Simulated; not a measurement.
Se2+, 32 electrons, occupied as [Ar] 3d10 4s2 4p1 4f1 (not the ground configuration).

Method: scalar-relativistic Kohn-Sham, SOGGA, spin-unpolarised, spherical densities, finite nucleus; Fermi nuclear charge, rms radius 4.14 fm; computed with a radial shooting solver on a logarithmic mesh with Libxc functionals.

Energy parts (eV):
total: -66016.231
kinetic: 67365.192
electron-nucleus: -158263.929
Hartree: 27193.960
exchange-correlation: -2311.455

Orbitals (lengths in bohr, moments of r in powers of bohr):
| orbital | occ. | eigenvalue (eV) | <r> |
|---|---|---|---|
| 1s | 2 | -12526.71 | 0.04411 |
| 2s | 2 | -1637.064 | 0.1960 |
| 2p | 6 | -1444.136 | 0.1712 |
| 3s | 2 | -244.0244 | 0.5742 |
| 3p | 6 | -183.6617 | 0.5893 |
| 3d | 10 | -83.8746 | 0.6265 |
| 4s | 2 | -43.8183 | 1.643 |
| 4p | 1 | -30.9733 | 1.891 |
| 4f | 1 | -6.2299 | 5.613 |

The highest occupied level is 4f at -6.230 eV. The density falls to 0.001 e/bohr^3 at r = 3.96 bohr.

Timing: the calculation behind this took 0.07 s on one thread (processor not recorded).
